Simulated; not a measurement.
Reaction (ligand exchange at a B–C bond): `CB1CS1` + NH₃ → `NB1CS1` + CH₄

Isolated molecules relaxed with PBE0-D4/def2-TZVP; ΔE leaves out vibrations. CCSD(T)/CBS is the MP2 limit (def2-TZVPP, def2-QZVPP) plus CCSD(T) − MP2 in def2-TZVPP, frozen cores. This one scheme is used for every species. Functionals use def2-TZVPP. One conformer a species, not always the lowest.

```tsv
level	ΔE (eV)
r2SCANh-D4	-1.07
MP2/def2-SVP	-1.20
CCSD(T)/def2-SVP	-1.17
SCS-MP2/def2-TZVPP	-1.06
```

(1) What does CCSD(T)/CBS give? (Best estimate.)

(2) What do rigid-rotor, harmonic-oscillator terms from PBE0-D4/def2-TZVP frequencies (298.15 K, 1 bar) make of the CCSD(T)/CBS value? (Best estimate.)

Largest T1 diagnostic among the species: 0.014.

Results:

(1) Computed: -1.02 eV. The listed levels differ from it by -0.05, -0.18, -0.15, -0.04 eV.

(2) The calculation gave: ΔZPE = +0.03 eV, ΔH = -1.00 eV, ΔS = -22 J/(mol·K), ΔG = -0.93 eV.

At CCSD(T), def2-SVP lies −0.16 eV from the extrapolated value and def2-TZVPP −0.01 eV. In def2-TZVPP, CCSD(T) changes the Hartree–Fock value by +0.09 eV (the triples alone add +0.01 eV) and MP2 changes it by +0.08 eV. Leaving LDA and LC-ωPBE aside and taking each functional with its dispersion term where it has one, the values, not all of them listed here, spread over 0.09 eV, from CAM-B3LYP-D4 to revPBE-D4. LDA lies −0.06 eV from PBE without D4.

CCSD(T)/CBS has its own doubt, a few kJ/mol and more with outer-core shells, so smaller differences from it don't rank the levels.

Wall times of runs on species here (4 to 9 atoms): revPBE-D4/def2-TZVPP single point (4 runs), 0.25 to 2.4 s each; PBE-D4/def2-TZVPP single point (4 runs), 0.3 to 2.9 s each; CCSD(T)/def2-QZVPP single point (2 runs), 4.8 to 10 s each; PBE0-D4/def2-TZVP vibrational analysis (4 runs), 1.7 s to 1.7 min each. They ran on 2 threads of various AMD EPYC and Arm Neoverse processors (where recorded). Some hosts were shared, so the times are rough. The program was a development build.
